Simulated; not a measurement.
Neutral rutherfordium, 104 electrons, occupied as [Hg] 5f14 6p5 6d3 7s2 (not the ground configuration). Method: scalar-relativistic Kohn-Sham, PW91, spin-polarised, spherical densities, point nucleus; open shells are filled with parallel spins first (spin-orbit coupling, left out, can overturn this in heavy ions); computed with a radial shooting solver on a logarithmic mesh with Libxc functionals.

Unscreened Slater integrals over Kohn-Sham orbitals (eV). They are taken over the spin-up orbitals. Empty in this configuration: 7p.

\begin{tabular}{lr}
integral & value \\ \hline
F0(6d,6d) & 9.7825 \\
F2(6d,6d) & 4.9637 \\
F4(6d,6d) & 3.2267 \\
F0(6d,7s) & 8.5601 \\
G2(6d,7s) & 3.4829 \\
F0(6d,5f) & 12.667 \\
F2(6d,5f) & 3.4214 \\
F4(6d,5f) & 1.6724 \\
G1(6d,5f) & 1.5296 \\
G3(6d,5f) & 1.1995 \\
G5(6d,5f) & 0.91793 \\
F0(6d,6p) & 11.951 \\
F2(6d,6p) & 5.2653 \\
G1(6d,6p) & 5.5465 \\
G3(6d,6p) & 3.4424 \\
F0(6d,7p) & 5.9099 \\
F2(6d,7p) & 2.0720 \\
G1(6d,7p) & 1.4857 \\
G3(6d,7p) & 1.0200 \\
F0(7s,7s) & 7.8728 \\
F0(7s,5f) & 10.077 \\
G3(7s,5f) & 0.45974 \\
F0(7s,6p) & 9.6865 \\
G1(7s,6p) & 1.0473 \\
F0(7s,7p) & 5.7262 \\
G1(7s,7p) & 2.6445 \\
F0(5f,5f) & 26.357 \\
F2(5f,5f) & 13.131 \\
F4(5f,5f) & 8.6137 \\
F6(5f,5f) & 6.3432 \\
F0(5f,6p) & 19.563 \\
F2(5f,6p) & 8.1798 \\
G2(5f,6p) & 4.8046 \\
G4(5f,6p) & 3.6203 \\
F0(5f,7p) & 6.3621 \\
F2(5f,7p) & 0.69962 \\
G2(5f,7p) & 0.16143 \\
G4(5f,7p) & 0.14263 \\
F0(6p,6p) & 16.896 \\
F2(6p,6p) & 9.2280 \\
F0(6p,7p) & 6.2348 \\
F2(6p,7p) & 1.1467 \\
G0(6p,7p) & 0.17732 \\
G2(6p,7p) & 0.24152 \\
F0(7p,7p) & 4.7869 \\
F2(7p,7p) & 2.4999 \\
\end{tabular}

Derived for the open shells (J is the average intra-shell exchange parameter used in DFT+U). 6p: J = F2/5 = 1.846 eV. 6d: Racah B = F2/49 - 5 F4/441 = 0.06472 eV, C = 35 F4/441 = 0.2561 eV, C/B = 3.96, F4/F2 = 0.650, J = (F2 + F4)/14 = 0.5850 eV.

Run time: the run behind this took 0.4 s (wall time) on one thread (processor not recorded).
